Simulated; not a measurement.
The uranium ion U+, configuration [Rn] 5f3 7s2 (the NIST ground configuration).

All-electron calculation, scalar-relativistic Kohn-Sham, Slater X-alpha with alpha = 0.667, spin-polarised, spherical densities, finite nucleus; open shells are filled with parallel spins first (spin-orbit coupling, left out, can overturn this in heavy ions); Fermi nuclear charge, rms radius 5.8571 fm. Program: a radial shooting solver on a logarithmic mesh with Libxc functionals.

Energy parts (Ry):
total: -55875.7228
kinetic: 65615.2449
electron-nucleus: -141357.2866
Hartree: 20762.5239
exchange: -896.2049

Orbitals (lengths in bohr, moments of r in powers of bohr):
| orbital | occ. | eigenvalue (Ry) | <r^4> |
|---|---|---|---|
| 1s down | 1 | -8513.992 | 1.965e-07 |
| 1s up | 1 | -8513.992 | 1.965e-07 |
| 2s up | 1 | -1592.535 | 0.00002690 |
| 2s down | 1 | -1592.534 | 0.00002690 |
| 2p up | 3 | -1324.774 | 0.00002443 |
| 2p down | 3 | -1324.773 | 0.00002443 |
| 3s up | 1 | -402.3972 | 0.0009494 |
| 3s down | 1 | -402.3784 | 0.0009493 |
| 3p up | 3 | -328.0232 | 0.001130 |
| 3p down | 3 | -328.0039 | 0.001130 |
| 3d up | 5 | -263.1247 | 0.0008718 |
| 3d down | 5 | -263.1093 | 0.0008718 |
| 4s up | 1 | -102.7719 | 0.01922 |
| 4s down | 1 | -102.7576 | 0.01922 |
| 4p up | 3 | -78.45625 | 0.02668 |
| 4p down | 3 | -78.44295 | 0.02667 |
| 4d up | 5 | -53.88971 | 0.03356 |
| 4d down | 5 | -53.87514 | 0.03354 |
| 4f up | 7 | -27.83252 | 0.03883 |
| 4f down | 7 | -27.81187 | 0.03874 |
| 5s up | 1 | -23.22337 | 0.3479 |
| 5s down | 1 | -23.15075 | 0.3459 |
| 5p up | 3 | -15.69124 | 0.5759 |
| 5p down | 3 | -15.59620 | 0.5717 |
| 5d up | 5 | -7.75781 | 1.198 |
| 5d down | 5 | -7.63741 | 1.189 |
| 6s up | 1 | -4.03229 | 8.274 |
| 6s down | 1 | -3.89355 | 8.459 |
| 6p up | 3 | -2.20981 | 19.93 |
| 6p down | 3 | -2.09634 | 21.01 |
| 5f up | 3 | -0.74967 | 15.61 |
| 7s up | 1 | -0.68647 | 339.4 |
| 7s down | 1 | -0.65908 | 374.3 |
| 5f down | 0 | -0.62038 | 19.48 |

The highest occupied level is 7s down at -8.967 eV. For comparison, the ionisation energy in NIST's Atomic Spectra Database is 11.6 eV (measured). In exact Kohn-Sham theory the highest level is minus the ionisation energy, but local and semilocal functionals leave it too shallow, through self-interaction and a potential that decays too fast; potentials with the right tail come closer.

Cost: the calculation behind this needed 0.28 s on one thread (processor not recorded).
